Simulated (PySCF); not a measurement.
C₂H₄N (SMILES CC#[NH+]), charge +1, singlet, geometry from GFN2-xTB.

The PySCF input:
```python
from pyscf import gto, scf, mcscf, mrpt
import numpy

mol = gto.M(
    atom='''
C     0.00334141    0.00125523   -1.23755640
C    -0.00040118   -0.00015071    0.14858327
N    -0.00350170   -0.00131545    1.29692576
H     0.00839961    1.03012222   -1.61351707
H     0.89303023   -0.51610608   -1.61269688
H    -0.88835179   -0.50910325   -1.61749951
H    -0.00620750   -0.00233191    2.29907192
''',
    basis='6-31g*',
    charge=1,
    verbose=4,
)

mf = scf.RHF(mol)
mf.kernel()
mc = mcscf.CASCI(mf, 4, 2)
mc.fix_spin_(ss=0.0)
mc.kernel()
occ = numpy.linalg.eigvalsh(mc.fcisolver.make_rdm1(mc.ci, mc.ncas, mc.nelecas))[::-1]
ss = mc.fcisolver.spin_square(mc.ci, mc.ncas, mc.nelecas)[0]
print('natural occupations', occ.round(4), ' <S^2>', round(ss, 4))
e2 = mrpt.NEVPT(mc).kernel()
print('E(NEVPT2) = %.10f' % (mc.e_tot + e2))
```

**Question.** What does this run give for the natural occupations of the active orbitals, NEVPT2 correction, SCF-reference HOMO-LUMO gap, SCF-reference Mulliken (on the basis functions themselves) charges in atom order?

**Answer.** 
* **natural occupations of the active orbitals**: 1.99, 0.01, 0.00, 0.00
* **NEVPT2 correction**: -0.4020 Eh
* **SCF-reference HOMO-LUMO gap**: 18.40 eV
* **SCF-reference Mulliken (on the basis functions themselves) charges in atom order**: C1 -0.64, C2 0.78, N3 -0.62, H4 0.32, H5 0.32, H6 0.32, H7 0.51

The HOMO is a degenerate π pair, and two active electrons take in only one of its two orbitals; the other stays in the core. The occupations and the NEVPT2 correction belong to this unbalanced active space, not to the full π system.
